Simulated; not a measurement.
Species: Cu+. Configuration: [Ar] 3d10.

Calculated with a radial shooting solver on a logarithmic mesh with Libxc functionals: non-relativistic Kohn-Sham, PBE, spin-unpolarised, spherical densities, point nucleus.

Energy parts (hartree):
total: -1639.99952
kinetic: 1638.82020
electron-nucleus: -3917.28855
Hartree: 705.23812
exchange-correlation: -66.76928

Orbitals (lengths in bohr, moments of r in powers of bohr; r(max) is where P^2 peaks; r(90%) holds 90 % of the orbital's charge):
| orbital | occ. | eigenvalue (hartree) | r(max) | <1/r> | <r^4> | r(90%) |
|---|---|---|---|---|---|---|
| 1s | 2 | -321.7412 | 0.03488 | 28.51 | 0.00003583 | 0.0942 |
| 2s | 2 | -38.51917 | 0.1998 | 6.193 | 0.007808 | 0.369 |
| 2p | 6 | -33.80728 | 0.1595 | 6.156 | 0.005639 | 0.339 |
| 3s | 2 | -4.39133 | 0.6222 | 1.957 | 0.6005 | 1.09 |
| 3p | 6 | -2.92800 | 0.6236 | 1.824 | 0.8174 | 1.17 |
| 3d | 10 | -0.50536 | 0.6024 | 1.388 | 6.275 | 1.82 |

The highest occupied level is 3d at -13.752 eV. The electron density at the nucleus is 1.664e+04 e/bohr^3. For comparison, the ionisation energy in NIST's Atomic Spectra Database is 20.292 eV (measured). In exact Kohn-Sham theory the highest level is minus the ionisation energy, but local and semilocal functionals leave it too shallow, through self-interaction and a potential that decays too fast; potentials with the right tail come closer. Summed over all electrons, <r^2> = 19.78 bohr^2, which gives a Langevin (diamagnetic) susceptibility term of -15.7 x 10^-6 cm^3/mol. Virial ratio -V/T = 2.00072.

Run on one thread of a shared host, so times are rough (Arm Neoverse V2): 0.07 s of CPU time, 0.07 s wall, 18 iterations on 2476 mesh points.
